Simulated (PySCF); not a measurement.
# CH7FGe2O

CH7FGe2O is a small molecule, neutral, singlet. The structure, one conformer, was relaxed in the gas phase by PBE0-D3(BJ)/def2-SVP. No frequency run checks that it is a minimum.

SMILES: O[C](F)([GeH3])[GeH3]

Coordinates in Å:
```
C1      0.395    0.143    0.423
Ge2     1.087   -1.036   -1.016
Ge3    -1.415    0.913    0.114
O4      0.460   -0.585    1.592
F5      1.263    1.240    0.504
H6      0.122   -2.217   -1.211
H7      1.175   -0.217   -2.314
H8      2.478   -1.535   -0.600
H9     -1.401    1.895   -1.067
H10    -1.791    1.651    1.416
H11    -2.424   -0.219   -0.141
H12     0.090   -0.064    2.318
```

Shieldings: GIAO PBE0/pcSseg-1. Shifts are against computed references at the same level: C TMS (σ 184.4 ppm), H TMS (σ 31.27 ppm). Core levels by delta-SCF with SCAN, pcX-2 on the ionised atom and pcseg-1 elsewhere, spin-free X2C; from the vacuum level, for chosen atoms.

(1) Give the shieldings and core levels atom by atom.

(2) By CAM-B3LYP/def2-SVPD (TDDFT singlets, Tamm-Dancoff triplets, ionisation by delta-SCF), where does absorption start, and what does vertical ionisation take?

Answers

(1) 
```json
{"atoms": "C1", "bonded to": "1 F + 2 Ge + 1 O", "σ (ppm)": "63.5", "δ (ppm)": "120.9", "core level (eV)": "1s 293.46"}
{"atoms": "Ge2", "bonded to": "1 C + 3 H", "σ (ppm)": "1555.2", "δ (ppm)": "-", "core level (eV)": "-"}
{"atoms": "Ge3", "bonded to": "1 C + 3 H", "σ (ppm)": "1549.7", "δ (ppm)": "-", "core level (eV)": "-"}
{"atoms": "O4", "bonded to": "1 C + 1 H", "σ (ppm)": "213.1", "δ (ppm)": "-", "core level (eV)": "1s 539.41"}
{"atoms": "F5", "bonded to": "1 C", "σ (ppm)": "305.5", "δ (ppm)": "-", "core level (eV)": "1s 692.01"}
{"atoms": "H6 H7 H8", "bonded to": "1 Ge", "σ (ppm)": "27.13", "δ (ppm)": "4.14", "core level (eV)": "-"}
{"atoms": "H9 H10 H11", "bonded to": "1 Ge", "σ (ppm)": "27.25", "δ (ppm)": "4.02", "core level (eV)": "-"}
{"atoms": "H12", "bonded to": "1 O", "σ (ppm)": "28.83", "δ (ppm)": "2.44", "core level (eV)": "-"}
```

Values are those of this one static structure, with the three H of a rotating XH3 group averaged; atoms that internal rotation interchanges would show their mean in an NMR spectrum.

(2) The lowest singlet lies at 6.55 eV (f 0.013), the strongest of the first 6 at 7.37 eV (f 0.269), the lowest triplet at 6.20 eV; vertical ionisation takes 9.66 eV.

Shieldings and excitations lack spin-orbit coupling, which matters at and next to atoms heavier than Zn.

The 3 runs behind this took 2 min in all, one thread each of Arm Neoverse V2 on a shared host, launched as `OMP_NUM_THREADS=1 python cluster_run.py task.json out`.
